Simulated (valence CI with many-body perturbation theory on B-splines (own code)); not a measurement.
**Energy levels of Mt3+**

Calculated by valence CI with perturbative core correlation (CI+MBPT): six valence electrons over a frozen Dirac-Fock core [Rn] 5f14, radial functions for each j: 7 s, 7 p, 8 d, 6 f, 4 g, 1 h, with the one-electron correlation potential Σ1 (screened to all orders), the two-electron term Σ2, the three-electron term Σ3, Breit, model QED; selected single and double excitations, second order for the rest, scaled by the run's own slope (own B-spline code, finite nucleus).

No measured spectrum was set against this ion. As an estimate, terms of the open shell hold to 2 to 4 % of their energy, and close levels can change places; different configurations can be misplaced against each other by 1,000 to 8,000 cm⁻¹. Among the levels kept, up to 2000 cm⁻¹ of a level comes from second order outside the variational space, and about a tenth of that is noise between levels of different J, which matters for small intervals. Only levels of the ground parity were solved; by the run's estimate the other parity begins above the list, which can be wrong where configurations are misplaced. The start configuration was taken from a lighter ion of the sequence.

Levels 1 to 29 of 29, with energies above the lowest level, (6d3/2^4 6d5/2 7s) J=3 [a]. "Leading %" is the weight of the configuration and term that name the level; weights of strongly mixed levels are sums over their largest components and can fall short. In the jj column 3d3/2^4 stands for four electrons in 3d with j = 3/2. Lifetimes count E1, E2, E3, M1 and M2 decay at the calculated energies, and are blank where another channel may lead or the interval is too uncertain; long ones can be off by a factor of two.

```
No.  Configuration  Term  J  E (eV)  Leading %                 Leading jj  Lifetime  Second component
  1          6d⁵7s    ⁷S  3  0.0000         57    6d3/2^4 6d5/2 7s (44 %)               25 % 6d⁵7s ⁵P
  2         6d⁴7s²    ³P  0  0.9527         27        6d3/2^4 7s^2 (50 %)              18 % 6d⁴7s² ⁵D
  3            6d⁶    ³P  2   1.089         15    6d3/2^4 6d5/2 7s (42 %)    305 ms       12 % 6d⁶ ⁵D
  4            6d⁶    ⁵D  4   1.168         51     6d3/2^4 6d5/2^2 (74 %)    3.26 s       27 % 6d⁶ ³F
  5          6d⁵7s    ⁷S  3   1.903         20    6d3/2^4 6d5/2 7s (28 %)   15.2 ms     16 % 6d⁵7s ⁵D
  6            6d⁶    ⁵D  1   2.101         27     6d3/2^3 6d5/2^3 (37 %)   29.1 ms     21 % 6d⁵7s ⁵D
  7          6d⁵7s    ⁵G  2   2.320         19    6d3/2^4 6d5/2 7s (36 %)    110 ms     18 % 6d⁵7s ³F
  8            6d⁶    ⁵D  3   2.666         35     6d3/2^3 6d5/2^3 (43 %)   21.3 ms       11 % 6d⁶ ³F
  9          6d⁵7s    ⁵D  4   2.784         18  6d3/2^3 6d5/2^2 7s (49 %)   23.9 ms       11 % 6d⁶ ¹G
 10          6d⁵7s    ⁵D  2   2.974         31  6d3/2^3 6d5/2^2 7s (42 %)   14.2 ms     12 % 6d⁵7s ⁵P
 11          6d⁵7s    ⁵G  2   3.421         28  6d3/2^3 6d5/2^2 7s (74 %)   11.2 ms     24 % 6d⁵7s ⁵S
 12            6d⁶    ¹S  0   3.458         23        6d3/2^4 7s^2 (30 %)    718 ms    21 % 6d⁴7s² ⁵D
 13            6d⁶    ³D  1   3.519         27     6d3/2^3 6d5/2^3 (30 %)   11.3 ms     27 % 6d⁵7s ³D
 14          6d⁵7s    ⁵G  5   3.527         33  6d3/2^3 6d5/2^2 7s (61 %)    176 ms       17 % 6d⁶ ³G
 15          6d⁵7s    ⁵G  6   3.571         61  6d3/2^3 6d5/2^2 7s (78 %)    2.22 s     26 % 6d⁵7s ³H
 16            6d⁶    ³F  3   3.601         15  6d3/2^3 6d5/2^2 7s (43 %)               13 % 6d⁵7s ³F
 17          6d⁵7s    ⁵G  4   3.624         35  6d3/2^3 6d5/2^2 7s (43 %)   16.9 ms     12 % 6d⁵7s ³F
 18          6d⁵7s    ⁵G  3   3.713         33  6d3/2^3 6d5/2^2 7s (42 %)                 10 % 6d⁶ ³D
 19            6d⁶    ⁵D  0   3.858         31     6d3/2^2 6d5/2^4 (39 %)   6.64 ms     22 % 6d⁵7s ⁵D
 20            6d⁶    ³F  2   3.976         30     6d3/2^3 6d5/2^3 (42 %)   11.4 ms     15 % 6d⁵7s ⁵P
 21            6d⁶    ³G  4   3.982         12     6d3/2^3 6d5/2^3 (31 %)   28.1 ms    12 % 6d⁴7s² ³F
 22            6d⁶    ³G  5   3.989         33     6d3/2^3 6d5/2^3 (45 %)   93.0 ms     26 % 6d⁵7s ⁵G
 23          6d⁵7s    ⁵P  1   4.177         54  6d3/2^3 6d5/2^2 7s (56 %)   15.8 ms     12 % 6d⁵7s ⁵D
 24          6d⁵7s    ⁵G  3   4.287         15  6d3/2^3 6d5/2^2 7s (29 %)   5.70 ms     11 % 6d⁵7s ⁵P
 25          6d⁵7s    ⁵S  2   4.303         23  6d3/2^3 6d5/2^2 7s (34 %)   15.7 ms       15 % 6d⁶ ³D
 26            6d⁶    ³H  6   4.386         68     6d3/2^3 6d5/2^3 (92 %)                 26 % 6d⁶ ¹I
 27          6d⁵7s    ⁵G  4   4.519         19  6d3/2^3 6d5/2^2 7s (39 %)   33.7 ms     12 % 6d⁵7s ³G
 28            6d⁶    ⁵D  1   4.546         30  6d3/2^3 6d5/2 7s^2 (35 %)   9.40 ms    21 % 6d⁴7s² ⁵D
 29            6d⁶    ³P  0   4.632         46     6d3/2^4 6d5/2^2 (34 %)   21.0 ms     20 % 6d⁵7s ⁵D
```

Where two levels of one J and parity lie close, their mixing, g and order are uncertain.

The ionisation energy to 6d⁵ ⁶S5/2 of the next ion comes out as 39.667 eV. All 29 levels together are meant to be complete up to 4.663 eV.

Timing: the run behind this took 36 min of wall time on one thread of Intel Xeon at 2.3 GHz. The host was shared with other jobs.
